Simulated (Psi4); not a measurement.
Cl, charge -1, singlet (the gas-phase chloride anion). Base run: M06-2X/aug-cc-pVDZ (Psi4).

Here is a job for Psi4.
```
memory 2 GB

molecule {
-1 1
  Cl    0.00000000    0.00000000    0.00000000
}

set basis aug-cc-pvdz

energy('m06-2x')
print_variables()
```

Each row names what was changed in the base input (with any setting that the change needs).

```json
[
 {"change": "base", "ΔE vs base (mEh)": "0.000", "basis functions": "27", "orbitals kept": "27", "SCF cycles": "8"},
 {"change": "s_tolerance = 1e-5 (with s_orthogonalization canonical)", "ΔE vs base (mEh)": "0.000", "basis functions": "27", "orbitals kept": "27", "SCF cycles": "8"},
 {"change": "s_orthogonalization = symmetric", "ΔE vs base (mEh)": "0.000", "basis functions": "27", "orbitals kept": "27", "SCF cycles": "8"},
 {"change": "s_orthogonalization = partialcholesky", "ΔE vs base (mEh)": "0.000", "basis functions": "27", "orbitals kept": "27", "SCF cycles": "8"},
 {"change": "s_tolerance = 1e-2 (with s_orthogonalization canonical)", "ΔE vs base (mEh)": "0.000", "basis functions": "27", "orbitals kept": "27", "SCF cycles": "8"},
 {"change": "s_tolerance = 1e-3 (with s_orthogonalization canonical)", "ΔE vs base (mEh)": "0.000", "basis functions": "27", "orbitals kept": "27", "SCF cycles": "8"},
 {"change": "s_tolerance = 1e-6 (with s_orthogonalization canonical)", "ΔE vs base (mEh)": "0.000", "basis functions": "27", "orbitals kept": "27", "SCF cycles": "8"},
 {"change": "puream = off", "ΔE vs base (mEh)": "-1.256", "basis functions": "29", "orbitals kept": "29", "SCF cycles": "8"},
 {"change": "s_tolerance = 1e-4 (with s_orthogonalization canonical)", "ΔE vs base (mEh)": "0.000", "basis functions": "27", "orbitals kept": "27", "SCF cycles": "8"}
]
```
